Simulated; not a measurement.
Reactions of `[CH3][In]([F])[c]1ccccc1`.

Calculated with an electronic-structure code (gas phase, PBE0-D4/def2-TZVP geometries, no zero-point term in ΔE). CCSD(T)/CBS adds triple-zeta CCSD(T) − MP2 to the extrapolated MP2 energy (def2 sets, frozen cores). This one scheme is used for every species, atoms too. DFT in def2-TZVPP. Open shells (•) are unrestricted, without spin–orbit coupling. Spin–orbit coupling would lower the free atoms: a little for C, F; strongly for In. Elements past krypton have def2 core potentials. For Ga, I, In, Li outer-core shells are correlated without core-valence functions, so the limit isn't a true one: a few kJ/mol of doubt a bond, and 10 to 20 or more in all where bonds break to atoms. Scalar relativity is left out up to krypton. Each species was taken in one conformer, which may not be the lowest. Close contacts that the SMILES don't draw, and that count in the energies: O···In 2.38 Å in `[CH3][In]([F])[O][Si](O)(O)O`.

| reaction | B2PLYP (kcal/mol) | ωB97X-V (kcal/mol) | CCSD/CBS(def2) (kcal/mol) | CCSD(T)/CBS(def2) (kcal/mol) |
| --- | --- | --- | --- | --- |
| `[CH3][In]([F])[c]1ccccc1` + `O[SiH3]` → `[CH3][In]([F])[O][SiH3]` + `c1ccccc1` | -14.5 | -14.6 | -14.7 | -14.0 |
| `[CH3][In]([F])[c]1ccccc1` + H–F → `[CH3][In]([F])[F]` + `c1ccccc1` | -19.2 | -19.7 | -16.9 | -15.8 |
| `[CH3][In]([F])[c]1ccccc1` + HI → `[CH3][In]([F])[I]` + `c1ccccc1` | -38.4 | -38.1 | -39.0 | -37.8 |
| `[CH3][In]([F])[c]1ccccc1` → 7 C• + F• + 8 H• + In• | 1759.3 | 1775.9 | 1740.5 | 1774.1 |
| `[CH3][In]([F])[c]1ccccc1` + `CC(C)CF` → `[CH3][In]([F])[F]` + `CC(C)Cc1ccccc1` | -28.0 | -29.0 | -29.0 | -29.2 |
| `[CH3][In]([F])[c]1ccccc1` + `[CH3][Ga]([Cl])[Cl]` → `[CH3][In]([F])[Cl]` + `[CH3][Ga]([Cl])[c]1ccccc1` | -1.9 | -2.4 | -2.8 | -2.6 |
| `[CH3][In]([F])[c]1ccccc1` + `C=CO[Si](O)(O)O` → `[CH3][In]([F])[O][Si](O)(O)O` + `C=Cc1ccccc1` | -32.6 | -33.1 | -35.1 | -35.7 |
| `[CH3][In]([F])[c]1ccccc1` + HCl → `[CH3][In]([F])[Cl]` + `c1ccccc1` | -31.9 | -32.1 | -31.1 | -29.9 |
| `[CH3][In]([F])[c]1ccccc1` + `[Li][OH]` → `[CH3][In]([OH])[F]` + `[Li][c]1ccccc1` | 29.7 | 29.0 | 30.1 | 29.8 |
| `[CH3][In]([F])[c]1ccccc1` + CH₃NH₂ → `C[NH][In]([CH3])[F]` + `c1ccccc1` | -5.1 | -5.2 | -5.3 | -4.7 |

Largest T1 diagnostic: 0.016, for `[CH3][In]([OH])[F]`.

Wall times of runs on species here (2 to 24 atoms): PBE0-D4/def2-TZVPP single point (22 runs), 0.15 to 11 s each on 2 to 4 threads, plus one NVIDIA H100 GPU for 6 of the runs; wB97X-V/def2-TZVPP single point (22 runs), 0.4 to 32 s each on 2 to 4 threads, plus one NVIDIA H100 GPU for 6 of the runs; CCSD(T)/def2-TZVPP single point (22 runs), 0.25 s to 4.7 min each on 2 to 4 threads, plus one NVIDIA H100 GPU for 8 of the runs; PBE0-D4/def2-TZVP vibrational analysis (17 runs), 1.2 s to 3.3 min each on 2 to 4 threads, plus one NVIDIA H100 GPU for 4 of the runs. They ran on AMD EPYC 7R13 or Arm Neoverse V1 (where recorded). Some hosts and some GPUs were shared with other jobs. The program was a development build.
